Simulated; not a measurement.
C₆H₁₈MoN₃O⁺, that is MoO(NMe2)3 with one electron fewer, relaxed as a singlet with RKS r2SCAN-D4/def2-SVP, starting from the r2SCAN-D4/def2-SVP geometry of the neutral doublet. Force threshold 0.03 eV/Å.

In the def2 sets Mo takes a core potential; there is no spin–orbit coupling. The relaxation made no stability test and no search for a lower SCF solution.

Start:

```xyz
29

Mo   -0.0244   -0.8316    0.1713
O    -0.2906   -2.4566    0.6323
N    -0.0333   -0.5471   -1.7677
C    -0.3429    0.7119   -2.4111
C     0.3778   -1.5774   -2.7010
H     0.5379    1.1289   -2.9406
H    -0.6779    1.4551   -1.6705
H    -1.1503    0.5924   -3.1635
H     0.5873   -2.5202   -2.1731
H    -0.4162   -1.7785   -3.4484
H     1.2903   -1.2849   -3.2600
N     1.5539   -0.0268    1.0081
C     1.7334    1.3898    1.2449
C     2.7181   -0.8143    1.3639
H     1.9603    1.5952    2.3120
H     0.8216    1.9474    0.9792
H     2.5726    1.8013    0.6480
H     2.5335   -1.8849    1.1863
H     3.6106   -0.5161    0.7764
H     2.9721   -0.6894    2.4360
N    -1.5059    0.2769    0.8069
C    -1.6196    0.6639    2.2010
C    -2.7959    0.2603    0.1413
H    -2.0478    1.6826    2.2932
H    -0.6321    0.6643    2.6864
H    -2.2789   -0.0230    2.7708
H    -2.6851   -0.0359   -0.9127
H    -3.5024   -0.4474    0.6220
H    -3.2661    1.2641    0.1685
```

```json
{"step": "1", "energy (eV)": "-14868.8305", "largest force component (eV/Å)": "1.304", "SCF passes": "26"}
{"step": "2", "energy (eV)": "-14869.1161", "largest force component (eV/Å)": "1.168", "SCF passes": "30"}
{"step": "3", "energy (eV)": "-14869.2630", "largest force component (eV/Å)": "0.861", "SCF passes": "30"}
{"step": "4", "energy (eV)": "-14869.3358", "largest force component (eV/Å)": "0.350", "SCF passes": "23"}
{"step": "5", "energy (eV)": "-14869.3793", "largest force component (eV/Å)": "0.278", "SCF passes": "23"}
{"step": "6", "energy (eV)": "-14869.4035", "largest force component (eV/Å)": "0.236", "SCF passes": "21"}
{"step": "7", "energy (eV)": "-14869.4163", "largest force component (eV/Å)": "0.128", "SCF passes": "23"}
{"step": "8", "energy (eV)": "-14869.4212", "largest force component (eV/Å)": "0.054", "SCF passes": "23"}
{"step": "9", "energy (eV)": "-14869.4226", "largest force component (eV/Å)": "0.041", "SCF passes": "24"}
{"step": "10", "energy (eV)": "-14869.4230", "largest force component (eV/Å)": "0.028", "SCF passes": "25"}
```

Force components are those of the run's own axes.

End:

```xyz
29

Mo    0.129   -0.745    0.063
O     0.131   -2.399    0.354
N    -0.020   -0.438   -1.815
C     0.063    0.901   -2.385
C    -0.184   -1.495   -2.813
H     0.972    1.011   -3.001
H     0.070    1.671   -1.599
H    -0.816    1.083   -3.027
H    -0.213   -2.483   -2.337
H    -1.123   -1.336   -3.371
H     0.652   -1.464   -3.533
N     1.582    0.072    0.992
C     1.909    1.482    0.819
C     2.489   -0.639    1.892
H     1.962    1.971    1.808
H     1.141    2.001    0.227
H     2.887    1.600    0.320
H     2.219   -1.700    1.966
H     3.526   -0.554    1.523
H     2.445   -0.186    2.898
N    -1.447    0.070    0.813
C    -1.554    0.392    2.234
C    -2.750   -0.048    0.162
H    -2.129    1.327    2.360
H    -0.562    0.532    2.685
H    -2.080   -0.410    2.785
H    -2.639   -0.231   -0.916
H    -3.341   -0.874    0.598
H    -3.319    0.889    0.298
```

By distances, no bond broke or formed. The bond that changes most is Mo1–N12, from 1.96 to 1.91 Å (atoms count from 1). A close non-bonded pair moves further: H7–H16, from 3.08 to 2.14 Å.

No frequencies were taken in this run, so the end may be a saddle point.

Hardware: 2 threads of AMD EPYC 7R13 on a shared host and a share (18 GiB) of an NVIDIA H100 80GB HBM3. Wall time 44 s, peak host memory 0.91 GiB.
